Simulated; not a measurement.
Reactions of F₂H₅NSi₂ (`F[SiH](F)N[SiH3]`).

Isolated molecules relaxed with PBE0-D4/def2-TZVP; ΔE leaves out vibrations. CCSD(T)/CBS is the MP2 limit (def2-TZVPP, def2-QZVPP) plus CCSD(T) − MP2 in def2-TZVPP, frozen cores. This one scheme is used for every species. Double bonds are as drawn, so ΔE can hold a change between cis and trans. No spin–orbit coupling; open shells (•) take unrestricted orbitals. For Se outer-core shells are correlated without core-valence functions, which leaves a few kJ/mol of doubt a bond. Scalar relativity is left out up to krypton. Each species was taken in one conformer, which may not be the lowest.

**Question.** Order these by ΔE at CCSD(T)/CBS, lowest first. (Best estimate.)
A. `F[SiH](F)N[SiH3]` + CH₄ → `C[SiH](F)N[SiH3]` + H–F
B. `F[SiH](F)N[SiH3]` + `C/N=C\N` → `C/N=C/N[SiH3]` + `N[SiH](F)F`
C. `F[SiH](F)N[SiH3]` + `CO[SiH2]S` → `CO[SiH2]S[SiH](F)F` + `N[SiH3]`
D. `F[SiH](F)N[SiH3]` → `N[SiH](F)F` + `[SiH2]`
E. `F[SiH](F)N[SiH3]` → `[NH][SiH3]`• + `F[SiH]F`•
F. `F[SiH](F)N[SiH3]` + `C=CC` → `C=CC[SiH](F)F` + `N[SiH3]`
G. `F[SiH](F)N[SiH3]` → `N[Si](F)(F)[SiH3]`
H. `F[SiH](F)N[SiH3]` + `CC=[Se]` → `[SiH3]CC=[Se]` + `N[SiH](F)F`

**Answer.** B (-2.4 kcal/mol), C (+3.6 kcal/mol), H (+12.2 kcal/mol), G (+15.6 kcal/mol), F (+19.3 kcal/mol), A (+36.8 kcal/mol), D (+69.1 kcal/mol), E (+128.1 kcal/mol).

Largest T1 diagnostic: 0.016, for `[SiH3]CC=[Se]`.

Wall-clock times of runs on species here: PBE0-D4/def2-TZVP vibrational analysis (13 runs), 0.9 s to 5.9 min each. They ran on 2 to 4 threads of various AMD EPYC, Arm Neoverse and Intel Xeon processors (where recorded), plus one NVIDIA H100 GPU for one of the runs. Some shared hosts and GPUs; development build.
